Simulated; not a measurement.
Harmonic frequencies (cm⁻¹) at PBE0-D4/def2-TZVP from the program: 36, 109, 166, 232, 240, 285, 304, 363, 460, 489, 554, 598, 723, 898, 919, 970, 987, 1102, 1184, 1233, 1317, 1393, 1412, 1477, 1491, 1494, 1502, 1928, 2707, 2995, 3017, 3019, 3078, 3079, 3100, 3102.

Each molecule was computed in one conformer, which needn't be the lowest.

Question: Which molecule is it?
A. `[CH3][Al]([CH3])[CH2]S`
B. `[CH3][Al]([Cl])[O][SiH3]`
C. `C[NH][Al]([CH3])[F]`
D. `C[CH](C)[AlH][SH]`

Answer: D.

Wall times of runs on species here: PBE0-D4/def2-TZVP vibrational analysis (4 runs), 57 s to 4.6 min each. They ran on 4 threads of various AMD EPYC and Arm Neoverse processors (where recorded). Some shared hosts; development build.
